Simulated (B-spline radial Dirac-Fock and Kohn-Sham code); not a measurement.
Photoelectron lines of Fl at 300 eV

System: atomic flerovium, [Rn] 5f14 6d10 7s2 7p2 (predicted ground configuration).

Method: the independent-particle Dirac-Slater model, thresholds from Dirac-Fock. Computed with a radial B-spline solver. The asymmetry parameter β is from the dipole term alone. Kinetic energies are from the vacuum level. Open shells are spread statistically over j, without multiplet splitting.

```
  subshell  electrons  binding (eV)  kinetic (eV)  σ (kb)      β
O6 (5f5/2)          6         110.0         190.0       ?      ?
O7 (5f7/2)          8         102.8         197.2     198   1.65
   P1 (6s)          2         176.5         123.5    73.2  -0.55
P2 (6p1/2)          2         131.4         168.6     145   1.54
P3 (6p3/2)          4         78.25         221.7     103  -0.53
P4 (6d3/2)          4         23.42         276.6    27.1   0.03
P5 (6d5/2)          6         19.32         280.7    50.3  -0.41
   Q1 (7s)          2         18.47         281.5    9.65  -0.59
Q2 (7p1/2)       0.67          9.33         290.7    4.01   1.19
Q3 (7p3/2)       1.33          4.67         295.3    2.02  -0.47
```

Problem. What are σ and β for O6 (5f5/2)?

Solution. σ = 222 kb, the largest of all subshells and 27 % of the total, and β = 1.53.
